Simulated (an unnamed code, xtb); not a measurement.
**Relative energy of two structures of CH2BrFSn**

Structure a is a singlet given by its coordinates and structure b is `F[CH2][Sn][Br]`, a singlet. Both are isolated molecules in the gas phase, relaxed with PBE0-D3(BJ)/def2-SVP; the shapes shown needn't be the lowest conformers.

a (Å):

```xyz
6

C    -0.7916   -0.3332   -0.3382
Br   -0.6076   -0.3094    1.6315
F     1.5641    1.5378   -0.7371
Sn    1.4340   -0.4075   -0.4975
H    -1.2639    0.6156   -0.6225
H    -1.4166   -1.1995   -0.5876
```

Close contacts (Å): C1–Br2 1.98, C1–Sn4 2.23, Br2–Sn4 2.95, F3–Sn4 1.96, C1–H5 1.10, C1–H6 1.10.

b (Å):

```yaml
atoms:
  - { symbol: C, position_ang: [-0.1910, 0.7045, -0.0586] }
  - { symbol: Br, position_ang: [0.1713, -2.6671, -0.4596] }
  - { symbol: F, position_ang: [0.1792, 2.0189, 0.1337] }
  - { symbol: Sn, position_ang: [1.6132, -0.5980, -0.0967] }
  - { symbol: H, position_ang: [-0.7485, 0.6074, -1.0087] }
  - { symbol: H, position_ang: [-0.8722, 0.3847, 0.7519] }
```

Energies in hartree; the thermal terms are from PBE0-D3(BJ)/def2-SVP harmonic frequencies (ideal gas, rigid rotor, one conformer each, 298.15 K, 1 atm) and include the zero-point energy:

|  | a | b |
| --- | --- | --- |
| E, CCSD(T)/def2-SVP | −2924.519333 | −2924.519716 |
| E, MP2/def2-SVP | −2924.478993 | −2924.475882 |
| E, MP2/def2-TZVPP | −2925.340970 | −2925.329679 |
| zero-point energy | 0.028137 | 0.029028 |
| H(298 K) − E | 0.034853 | 0.035898 |
| G(298 K) − E | −0.004490 | −0.004178 |

Correct the CCSD(T) difference for the basis set by the MP2 change, then work out ΔE, ΔE₀, ΔH and ΔG for a → b in kJ/mol (1 Eh = 2625.50 kJ/mol) and the equilibrium ratio [b]/[a].

1. Differences b − a: CCSD(T) −0.000383, MP2 in the small set +0.003111, MP2 in the large set +0.011291 Eh.
2. ΔE = −0.000383 + (+0.011291 − (+0.003111)) = +0.007797 Eh = +20.47 kJ/mol.
3. ΔE₀ = ΔE + ΔZPE = +0.007797 + (+0.000891) Eh = +22.81 kJ/mol.
4. ΔH = ΔE + (+0.001045) Eh = +23.21 kJ/mol.
5. ΔG = ΔE + (+0.000312) Eh = +21.29 kJ/mol, so ΔS = (ΔH − ΔG)/T = +6.5 J/(mol K).
6. kT = 0.9442 mEh, so K = [b]/[a] = exp(−ΔG/kT) = exp(−8.59) ≈ 1.9 × 10^−4.

The sums favour a, but ΔE leans on the basis-set step (CCSD(T) alone has the other sign or is under 1 kcal/mol), so the order isn't settled. An error of 4 kJ/mol in ΔG would change K by a factor of 5. The basis-set step is large, which makes the value less sure. CCSD(T)/def2-SVP found them nearly level. GFN2-xTB, HF/STO-3G, r2SCAN-D4/def2-SVP, PBE0-D3(BJ)/def2-SVP, HF/def2-SVP gave ΔE the other sign. Mirror images and further conformers aren't counted.

Other levels gave ΔE = −32.1 (GFN2-xTB); −160.0 (HF/STO-3G, GFN2-xTB geometries); −3.4 (r2SCAN-D4/def2-SVP, GFN2-xTB geometries); −7.7 (PBE0-D3(BJ)/def2-SVP); −27.1 (HF/def2-SVP); +8.2 (MP2/def2-SVP); −1.0 (CCSD(T)/def2-SVP) kJ/mol. The correlated steps freeze 15 core orbitals; the filled d shell of Br and Sn is correlated, in a basis made for valence electrons. Atoms past krypton carry core potentials in the def2 sets, without spin–orbit terms. Programs: unnamed code, xtb 6.7.1.

Wall times with 6 atoms in the input: unnamed code (12 runs), 3.3 s to 5.7 min each. They ran on one thread of AMD EPYC (Zen 3). The times give a sense of scale. The hosts were shared, and the unnamed code was a development build.
